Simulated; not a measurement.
Cartesian coordinates (Å):
```xyz
65

Si     0.0132     0.0017    -0.0129
Si    -1.3483    -1.3513     1.3523
Si    -1.3558     1.3443    -1.3805
Si     1.3647    -1.3665    -1.3725
Si     1.3504     1.3755     1.3560
Si    -2.7775    -2.6682     0.0157
Si    -2.6859    -0.0204    -2.7682
Si    -2.6599    -0.0087     2.7825
Ge    -2.7937     2.6865     0.0098
Si     0.0064    -2.7538    -2.7098
Si    -0.0252    -2.7795     2.6860
Si    -0.0455     2.7517    -2.7465
Si    -0.0068     2.7802     2.6767
Ge     2.7795    -2.7453     0.0039
Ge     2.7127     0.0184    -2.8075
Ge     2.6748     0.0072     2.8303
Ge     2.7894     2.7335    -0.0150
Si    -4.0932    -1.4197    -1.4932
Si    -4.1041     1.4084     1.5724
Ge    -1.5249    -4.1114    -1.4448
Si    -1.4315    -1.5081    -4.1024
Si    -1.4130     1.5150     4.0855
Si    -1.5068     4.1212     1.4468
Si     1.4769    -4.1357     1.4717
Si     1.3893    -1.5611     4.1270
Si     1.4151     1.5397    -4.1466
Ge     1.4740     4.1576    -1.5205
Ge     4.1747    -1.4576     1.5586
Si     4.1523     1.4549    -1.5265
H     -3.6632    -3.4921     0.9219
H     -3.5280     0.8709    -3.6525
H     -3.4648    -0.9150     3.6861
H     -3.7265     3.5381    -0.9060
H      0.9008    -3.6341    -3.5524
H     -0.9501    -3.6511     3.5055
H     -0.9727     3.6016    -3.5855
H      0.8946     3.6545     3.5191
H      3.6718    -3.6309    -0.9208
H      3.5674    -0.9020    -3.7331
H      3.5000     0.9369     3.7736
H      3.6802     3.6186     0.9116
H     -4.7475    -2.4028    -2.4351
H     -5.1824    -0.6400    -0.8091
H     -5.2336     0.6652     0.9147
H     -4.7018     2.3961     2.5465
H     -2.5276    -4.7398    -2.4601
H     -0.8266    -5.2711    -0.6880
H     -2.4040    -2.4728    -4.7395
H     -0.6933    -0.8001    -5.2052
H     -2.4014     2.4613     4.7263
H     -0.6400     0.8404     5.1854
H     -2.4565     4.7593     2.4326
H     -0.8181     5.2205     0.6856
H      0.7881    -5.2502     0.7329
H      2.4237    -4.7567     2.4714
H      0.6341    -0.9045     5.2494
H      2.3734    -2.5320     4.7361
H      0.7023     0.8401    -5.2708
H      2.3828     2.5274    -4.7550
H      0.7722     5.3202    -0.7708
H      2.4626     4.7816    -2.5526
H      4.8144    -2.4716     2.5553
H      5.3218    -0.6868     0.8534
H      5.2368     0.6866    -0.8216
H      4.8094     2.4260    -2.4777
```
Charge 0, spin multiplicity 1.

**Question.** Predict the HOMO, total energy, dipole moment, HOMO–LUMO gap and LUMO from PBE0-D3(BJ)/def2-SVP // PBE-D3(BJ)/def2-SVP.

**Answer.** 
| Quantity | Value |
|---|---|
| HOMO | -7.08 eV |
| total energy | -22709.1161 Ha |
| dipole moment | 0.19 D |
| HOMO–LUMO gap | 5.40 eV |
| LUMO | -1.68 eV |
